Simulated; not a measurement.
The numbers below are computed, except where a source is named.
Charge is removed step by step from the 6d3/2 level of neutral rutherfordium, starting from [Rn] 5f14 6d(3/2: 2, 5/2: 0) 7s2. Level of theory: Dirac Kohn-Sham, BLYP, spin-unpolarised, spherical densities, finite nucleus; Fermi nuclear charge, rms radius 5.95 fm (estimated from 0.836 A^(1/3) + 0.57 fm) (a radial shooting solver on a logarithmic mesh with Libxc functionals).

removed (e)  E - E(0) (eV)  eigenvalue (eV)  E minus straight line (eV)
0                    0.000           -2.295                       0.000
0.1                  0.262           -2.954                      -0.328
0.2                  0.592           -3.638                      -0.589
0.3                  0.991           -4.345                      -0.781
0.4                  1.461           -5.074                      -0.901
0.5                  2.006           -5.823                      -0.946
0.6                  2.627           -6.592                      -0.916
0.7                  3.325           -7.380                      -0.808
0.8                  4.103           -8.184                      -0.621
0.9                  4.963           -9.006                      -0.352
1                    5.905           -9.843                       0.000

Removing the whole electron costs 5.905 eV by Delta-SCF, against 2.295 eV from minus the eigenvalue at the starting occupation. Slater's transition state (half an electron removed) gives 5.823 eV. Integrating minus the eigenvalue over the occupation (Janak's theorem) gives 5.905 eV. The mean slope of the eigenvalue, de/dn, is 7.55 eV per electron. Ionisation energy of Rf in the NIST Atomic Spectra Database: 6.02 eV (theoretical).

Beside tabulated values, note that spin-unpolarised runs miss the spin-polarisation part of the exchange energy of open shells.

Timing: 11 timed runs behind this took 0.21 to 0.22 s of wall time each (median 0.21 s), on one thread (processor not recorded).
